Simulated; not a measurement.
WCp2(C2H2) (C12H12W). Charge 0, multiplicity 3. Geometry PBE-D4/def2-SVP; atoms count from 1.

```csv
atom,x (Å),y (Å),z (Å)
W1,-0.2405,-0.1657,-0.3648
C2,2.2852,0.0930,0.3746
C3,2.0388,-0.0844,-1.0363
C4,1.5081,-1.4080,-1.2280
C5,1.3198,-1.9744,0.0742
C6,1.8551,-1.0627,1.0557
H7,2.6956,0.9989,0.8360
H8,2.3286,0.6125,-1.8329
H9,1.3186,-1.9026,-2.1873
H10,0.9283,-2.9770,0.2803
H11,1.8542,-1.2176,2.1416
C12,-0.0331,2.0918,1.0105
C13,-0.8828,1.2959,1.8030
C14,-1.9832,0.8705,0.9724
C15,-1.8524,1.4883,-0.3135
C16,-0.5937,2.1858,-0.3161
H17,0.9213,2.5297,1.3264
H18,-0.7075,0.9877,2.8410
H19,-2.8335,0.2623,1.3013
H20,-2.5882,1.4662,-1.1252
H21,-0.1991,2.7941,-1.1398
C22,-1.4934,-1.2264,-1.6086
C23,-1.6154,-1.7509,-0.4001
H24,-1.8930,-1.3703,-2.6257
H25,-2.1380,-2.5367,0.1614
```

In the def2 sets W takes a core potential; there is no spin–orbit coupling. Single mean-field runs in def2-TZVP are fitted with def2-universal-jkfit. At PBE0-D4/def2-TZVP a singlet of charge 0 lies 1.51 eV below the triplet, each at its own geometry.

Problem. Estimate the Mulliken populations from the PBE0/def2-TZVP orbitals of the program.

Solution. 
```
atom  charge (e)  spin (α − β)  d electrons
  W1        0.60          1.82         4.16
  C2       -0.12          0.00            –
  C3       -0.20          0.04            –
  C4       -0.17         -0.05            –
  C5       -0.12         -0.03            –
  C6       -0.14          0.10            –
  H7        0.12          0.00            –
  H8        0.14          0.00            –
  H9        0.14          0.01            –
 H10        0.13          0.00            –
 H11        0.12         -0.01            –
 C12       -0.12          0.00            –
 C13       -0.14          0.10            –
 C14       -0.12         -0.03            –
 C15       -0.17         -0.05            –
 C16       -0.19          0.04            –
 H17        0.12          0.00            –
 H18        0.12         -0.01            –
 H19        0.13          0.00            –
 H20        0.14          0.01            –
 H21        0.14          0.00            –
 C22       -0.36         -0.11            –
 C23       -0.32          0.14            –
 H24        0.12          0.02            –
 H25        0.13         -0.02            –
```
Mulliken values depend strongly on the basis.

Problem. Where does the spin sit?

Solution. Summed by element: W 1.82, C 0.17, H 0.01, of 2 unpaired in all. Largest on single atoms: W1 1.82, C23 0.14, C22 -0.11.

Problem. And the Mayer bond orders between heavy atoms (over 0.3)?

Solution. W1–C3 0.45 (2.38 Å); W1–C4 0.40 (2.31 Å); W1–C5 0.37 (2.43 Å); W1–C14 0.37 (2.43 Å); W1–C15 0.40 (2.31 Å); W1–C16 0.45 (2.38 Å); W1–C22 0.99 (2.06 Å); W1–C23 0.91 (2.10 Å); C2–C3 1.19 (1.44 Å); C2–C6 1.41 (1.41 Å); C3–C4 1.26 (1.44 Å); C4–C5 1.27 (1.43 Å); C5–C6 1.23 (1.44 Å); C12–C13 1.42 (1.41 Å); C12–C16 1.19 (1.44 Å); C13–C14 1.22 (1.44 Å); C14–C15 1.27 (1.43 Å); C15–C16 1.26 (1.44 Å); C22–C23 1.78 (1.32 Å).
